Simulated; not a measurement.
Reactions of acetylacetone (keto form), C5H8O2.

Isolated molecules relaxed with PBE0-D4/def2-TZVP; ΔE leaves out vibrations. CBS: MP2 limit from def2 TZ/QZ plus the TZ coupled-cluster correction, frozen cores. This one scheme is used for every species. Functionals use def2-TZVPP. Scalar relativity is left out up to krypton. Each species was taken in one conformer, which may not be the lowest.

| reaction | PBE0-D4 (eV) | CCSD(T)/CBS(def2) (eV) |
| --- | --- | --- |
| `CC(=O)CC(C)=O` + `[SH][Zn][Cl]` → `C[S][Zn][Cl]` + `CC(=O)CC=O` | 0.63 | 0.63 |
| `CC(=O)CC(C)=O` + H₂ → `CC(=O)CC=O` + CH₄ | -0.33 | -0.34 |
| `CC(=O)CC(C)=O` + `CC` → `CCC(=O)CC(C)=O` + CH₄ | -0.11 | -0.12 |
| `CC(=O)CC(C)=O` + `CB(O)F` → `CB(F)OC(C)=O` + `CC(C)=O` | -0.13 | -0.09 |
| `CC(=O)CC(C)=O` + `O=Cc1ccccc1` → `CC(=O)CC(=O)c1ccccc1` + `CC=O` | 0.05 | 0.04 |

Largest T1 diagnostic: 0.015, for `CC(=O)CC=O`.

Wall-clock times of runs on species here: PBE0-D4/def2-TZVP vibrational analysis (10 runs), 0.15 s to 3.7 min each. They ran on 2 to 8 threads of various Arm Neoverse and Intel Xeon processors (where recorded). Some shared hosts; development build.
